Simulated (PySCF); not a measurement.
Al2(mu-NH2)2(H)4 (Al2H8N2), SMILES [AlH2][NH2].[AlH2][NH2] (of the two monomers; the molecule is their bridged dimer), neutral, multiplicity 1. Atoms are numbered in the order given.

```xyz
12

Al     0.0000     0.0000    -1.4302
Al     0.0000     0.0000     1.4302
N      0.0000    -1.3637     0.0000
H      0.8173    -1.9781     0.0000
H     -0.8173    -1.9781     0.0000
H     -1.4001     0.0000    -2.1828
H      1.4001     0.0000    -2.1828
N      0.0000     1.3637     0.0000
H      0.8173     1.9781     0.0000
H     -0.8173     1.9781     0.0000
H     -1.4001     0.0000     2.1828
H      1.4001     0.0000     2.1828
```
Charge 0, spin multiplicity 1.

The structure is a stationary point at B3LYP-D3(BJ)/def2-SVP. The isomer is the one that the SMILES or the coordinates give; other isomers of the formula were not compared.

Level of theory: PBE/def2-TZVP (PySCF).

Symmetry labels are those of the subgroup D2h that the program uses (full group D2h).

Problem. List the valence orbital energies around the gap with their symmetry. (Estimate from the structure and the level; the computed values follow.)

Solution. 
| orbital | symmetry | energy (eV) |
|---|---|---|
| HOMO−7 | Ag | -12.21 |
| HOMO−6 | B1u | -10.19 |
| HOMO−5 | B2u | -9.22 |
| HOMO−4 | Ag | -8.23 |
| HOMO−3 | B3g | -8.21 |
| HOMO−2 | B1u | -6.79 |
| HOMO−1 | B2g | -6.72 |
| HOMO | B3u | -6.70 |
| LUMO | B2u | -1.02 |
| LUMO+1 | Ag | -0.52 |
| LUMO+2 | B3g | 0.46 |
| LUMO+3 | B3u | 0.77 |
